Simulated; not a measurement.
Reactions of CH₆ClInSi (`[CH3][In]([SiH3])[Cl]`).

Program: an electronic-structure code. Geometries: PBE0-D4/def2-TZVP. ΔE: electronic, gas phase. CBS: MP2 limit from def2 TZ/QZ plus the TZ coupled-cluster correction, frozen cores. This one scheme is used for every species. Functionals use def2-TZVPP. B3LYP here is the variant with VWN-RPA as its local correlation; programs differ in this. def2 core potentials past Kr. For Br, Ga, Ge, In, Se, Sn outer-core shells are correlated without core-valence functions, which leaves a few kJ/mol of doubt a bond. Scalar relativity is left out up to krypton. One conformer a species, not always the lowest.

```tsv
reaction	B3LYP-D4 (eV)	CCSD/CBS(def2) (eV)	PBE0-D4 (eV)	r2SCAN-D4 (eV)
`[CH3][In]([SiH3])[Cl]` + `[OH][GeH2][SeH]` → `[CH3][In]([Cl])[SeH]` + `[OH][GeH2][SiH3]`	-0.25	-0.29	-0.24	-0.25
`[CH3][In]([SiH3])[Cl]` + `[SiH3]OBCl` → `[SiH3]BO[SiH3]` + `[CH3][In]([Cl])[Cl]`	0.40	0.38	0.44	0.45
`[CH3][In]([SiH3])[Cl]` + HBr → `[CH3][In]([Cl])[Br]` + SiH₄	-1.09	-1.13	-1.02	-1.08
`[CH3][In]([SiH3])[Cl]` + `B[SiH2]OC` → `C[O][In]([CH3])[Cl]` + `B[SiH2][SiH3]`	0.81	0.82	0.76	0.73
`[CH3][In]([SiH3])[Cl]` + `BrC1B[SiH2]1` → `[CH3][In]([Cl])[Br]` + `[SiH3]C1B[SiH2]1`	-1.80	-2.00	-1.84	-1.87
`[CH3][In]([SiH3])[Cl]` + `[F][Ga]([F])[Cl]` → `[CH3][In]([F])[SiH3]` + `[F][Ga]([Cl])[Cl]`	0.15	0.18	0.17	0.16
`[CH3][In]([SiH3])[Cl]` + `NBO` → `[CH3][In]([NH2])[Cl]` + `OB[SiH3]`	1.74	1.65	1.77	1.75
`[CH3][In]([SiH3])[Cl]` + `N#[C][SnH2][Cl]` → `[SiH3][In]([Cl])[Cl]` + `[CH3][SnH2][C]#N`	-0.47	-0.49	-0.47	-0.47
`[CH3][In]([SiH3])[Cl]` + `N[Si](O)(F)Cl` → `[CH3][In]([OH])[Cl]` + `N[Si](F)([SiH3])Cl`	1.33	1.37	1.34	1.36
```

Question: Give the CCSD(T)/CBS values in the same order. (Estimate.)

Answer: The calculation gave: -0.29, 0.40, -1.12, 0.76, -1.94, 0.17, 1.63, -0.49, 1.32 eV.

Largest T1 diagnostic: 0.014, for `C[O][In]([CH3])[Cl]`.

Wall-clock times of runs on species here (2 to 11 atoms): PBE0-D4/def2-TZVPP single point (27 runs), 0.45 to 13 s each; r2SCAN-D4/def2-TZVPP single point (27 runs), 1.1 to 16 s each; PBE0-D4/def2-TZVP relaxation (27 runs), 2 s to 2.4 min each; PBE0-D4/def2-TZVP vibrational analysis (26 runs), 3.5 s to 5.2 min each. They ran on 2 to 4 threads of various AMD EPYC and Arm Neoverse processors (where recorded). Some hosts were shared, and the program was a development build.
